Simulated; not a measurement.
The multiplicity was assumed; other spin states weren't computed. The geometry has D4h symmetry (within 0.05 Å) and had no frequency check at the DFT level, so a distortion to lower symmetry isn't ruled out.

## Cu phthalocyanine (charge 0, multiplicity 2)

All values below come from an electronic-structure code with PBE0-D3(BJ)/def2-SVP // PBE-D3(BJ)/def2-SVP.

* **highest occupied spin orbital**: -5.37 eV
* **dipole moment**: 0.00 D
* **charge on the central atom (Mulliken)**: 0.67 e
* **total energy**: -3304.2814 Ha
* **cost**: roughly 14 core-minutes

Bond lengths (Å): Cu1–N2 1.977, Cu1–N16 1.977, Cu1–N30 1.977, Cu1–N44 1.977, N2–C4 1.380, N2–C5 1.380, N3–C4 1.329, N3–C19 1.329, C4–C6 1.464, C5–C7 1.464, C5–N45 1.329, C6–C7 1.417, C6–C8 1.402, C7–C9 1.402, C8–C10 1.403, C8–H12 1.100, C9–C11 1.403, C9–H13 1.100, C10–C11 1.415, C10–H14 1.101, C11–H15 1.101, N16–C18 1.380, N16–C19 1.380, N17–C18 1.329, N17–C33 1.329, C18–C20 1.464, C19–C21 1.464, C20–C21 1.417, C20–C22 1.402, C21–C23 1.402, C22–C24 1.403, C22–H26 1.100, C23–C25 1.403, C23–H27 1.100, C24–C25 1.415, C24–H28 1.101, C25–H29 1.101, N30–C32 1.380, N30–C33 1.380, N31–C32 1.329, N31–C47 1.329, C32–C34 1.464, C33–C35 1.464, C34–C35 1.417, C34–C36 1.402, C35–C37 1.402, C36–C38 1.403, C36–H40 1.100, C37–C39 1.403, C37–H41 1.100, C38–C39 1.415, C38–H42 1.101, C39–H43 1.101, N44–C46 1.380, N44–C47 1.380, N45–C46 1.329, C46–C48 1.464, C47–C49 1.464, C48–C49 1.417, C48–C50 1.402, C49–C51 1.402, C50–C52 1.403, C50–H54 1.100, C51–C53 1.403, C51–H55 1.100, C52–C53 1.415, C52–H56 1.101, C53–H57 1.101. Angles (°): N2–Cu1–N16 90.0, N2–Cu1–N30 180.0, N2–Cu1–N44 90.0, N16–Cu1–N30 90.0, N16–Cu1–N44 180.0, N30–Cu1–N44 90.0, Cu1–N2–C4 125.5, Cu1–N2–C5 125.5, C4–N2–C5 109.0, C4–N3–C19 123.4, N2–C4–N3 127.8, N2–C4–C6 109.0, N3–C4–C6 123.2, N2–C5–C7 109.0, N2–C5–N45 127.8, C7–C5–N45 123.2, C4–C6–C7 106.5, C4–C6–C8 132.3, C7–C6–C8 121.2, C5–C7–C6 106.5, C5–C7–C9 132.3, C6–C7–C9 121.2, C6–C8–C10 117.6, C6–C8–H12 120.4, C10–C8–H12 122.1, C7–C9–C11 117.6, C7–C9–H13 120.4, C11–C9–H13 122.1, C8–C10–C11 121.2, C8–C10–H14 119.6, C11–C10–H14 119.2, C9–C11–C10 121.2, C9–C11–H15 119.6, C10–C11–H15 119.2, Cu1–N16–C18 125.5, Cu1–N16–C19 125.5, C18–N16–C19 109.0, C18–N17–C33 123.4, N16–C18–N17 127.8, N16–C18–C20 109.0, N17–C18–C20 123.2, N3–C19–N16 127.8, N3–C19–C21 123.2, N16–C19–C21 109.0, C18–C20–C21 106.5, C18–C20–C22 132.3, C21–C20–C22 121.2, C19–C21–C20 106.5, C19–C21–C23 132.3, C20–C21–C23 121.2, C20–C22–C24 117.6, C20–C22–H26 120.4, C24–C22–H26 122.1, C21–C23–C25 117.6, C21–C23–H27 120.4, C25–C23–H27 122.1, C22–C24–C25 121.2, C22–C24–H28 119.6, C25–C24–H28 119.2, C23–C25–C24 121.2, C23–C25–H29 119.6, C24–C25–H29 119.2, Cu1–N30–C32 125.5, Cu1–N30–C33 125.5, C32–N30–C33 109.0, C32–N31–C47 123.4, N30–C32–N31 127.8, N30–C32–C34 109.0, N31–C32–C34 123.2, N17–C33–N30 127.8, N17–C33–C35 123.2, N30–C33–C35 109.0, C32–C34–C35 106.5, C32–C34–C36 132.3, C35–C34–C36 121.2, C33–C35–C34 106.5, C33–C35–C37 132.3, C34–C35–C37 121.2, C34–C36–C38 117.6, C34–C36–H40 120.4, C38–C36–H40 122.1, C35–C37–C39 117.6, C35–C37–H41 120.4, C39–C37–H41 122.1, C36–C38–C39 121.2, C36–C38–H42 119.6, C39–C38–H42 119.2, C37–C39–C38 121.2, C37–C39–H43 119.6, C38–C39–H43 119.2, Cu1–N44–C46 125.5, Cu1–N44–C47 125.5, C46–N44–C47 109.0, C5–N45–C46 123.4, N44–C46–N45 127.8, N44–C46–C48 109.0, N45–C46–C48 123.2, N31–C47–N44 127.8, N31–C47–C49 123.2, N44–C47–C49 109.0, C46–C48–C49 106.5, C46–C48–C50 132.3, C49–C48–C50 121.2, C47–C49–C48 106.5, C47–C49–C51 132.3, C48–C49–C51 121.2, C48–C50–C52 117.6, C48–C50–H54 120.4, C52–C50–H54 122.1, C49–C51–C53 117.6, C49–C51–H55 120.4, C53–C51–H55 122.1, C50–C52–C53 121.2, C50–C52–H56 119.6, C53–C52–H56 119.2, C51–C53–C52 121.2, C51–C53–H57 119.6, C52–C53–H57 119.2.
Charge 0, spin multiplicity 2.
